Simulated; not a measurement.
The first iterations of a band of CH₄AsFS (8 atoms, charge 0, multiplicity 1).

The calculation used RKS B3LYP-D4/def2-SVP.

```
movable images  : 5
climbing image  : yes
spring          : 5.0 eV/Å²
optimiser       : quadratic models (default)
start path      : through a guess of the saddle point
force threshold : 0.05 eV/Å
iteration limit : 60
end points      : relaxed
```

First end point:

```xyz
8
Properties=species:S:1:pos:R:3
F -0.993 0.904 0.605
C 0.139 0.417 -0.005
S 1.421 -0.036 1.201
As -0.248 -1.197 -1.147
H 0.527 1.202 -0.674
H 1.738 1.229 1.568
H -0.906 -1.957 0.005
H -1.586 -0.619 -1.610
```

Last end point:

```xyz
8
Properties=species:S:1:pos:R:3
F -0.980 1.137 1.010
C -0.126 0.568 0.087
S 1.321 -0.185 0.875
As -1.205 -0.776 -0.955
H 0.196 1.359 -0.610
H 1.893 0.973 1.294
H -0.985 -1.903 0.056
H -0.021 -1.228 -1.813
```

| iteration | highest image above the first end (eV) | largest band force component (eV/Å) |
| --- | --- | --- |
| 1 | 3.505 | 11.686 |
| 2 | 2.663 | 4.216 |
| 3 | 2.024 | 1.440 |

Task: Does the band converge within its limit, and where does its top end?

Result: The forces met the threshold. It ended after 10 iterations with the highest image 1.843 eV above the first end. Neighbouring images differ by up to 1.5 eV, so the band resolves the path poorly. A vibrational analysis at the climbing image gives one clearly imaginary mode, 940i cm⁻¹: a first-order saddle point.

Run time: 77 s on 2 threads of Intel(R) Xeon(R) Gold 6455B (Sapphire Rapids) (shared host), peak memory 0.24 GiB.
